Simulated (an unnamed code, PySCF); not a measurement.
Pair of molecules: HI (SMILES I) (first 2 atoms) with Si2H6 (SMILES [SiH3][SiH3]); geometry from B3LYP-D3(BJ)/def2-TZVP.
(charge 0, multiplicity 1):
```xyz
10

I     -0.612    -0.355    -0.570
H      0.324    -0.252     0.743
Si    -0.404     0.023     3.740
Si     0.090     0.207     6.024
H     -1.224    -1.182     3.471
H      0.854    -0.090     2.957
H     -1.137     1.219     3.260
H     -1.163     0.325     6.809
H      0.925     1.407     6.272
H      0.830    -0.993     6.484
```

Counterpoise-corrected where a basis set is named; no monomer relaxation.

Frozen-core correlation. Filled d and f shells under p-block atoms count as core. CBS: X⁻³ extrapolation of the correlation energy, Hartree–Fock from the larger set.

Programs: unnamed code; PySCF for the dispersion terms.  In def2 rows elements past Kr take small-core potentials, without spin–orbit coupling.

Problem. What interaction energy does BLYP-D3(BJ)/def2-TZVPPD give?

Solution. -61 meV

Problem. Predict the interaction energy from SCS-MP2/def2-TZVPPD.

Solution. -16 meV

Problem. What is the computed interaction energy (MP2/CBS(def2-TZVPPD, def2-QZVPPD) + ΔCCSD(T)/def2-SVPD)?

Solution. -44 meV
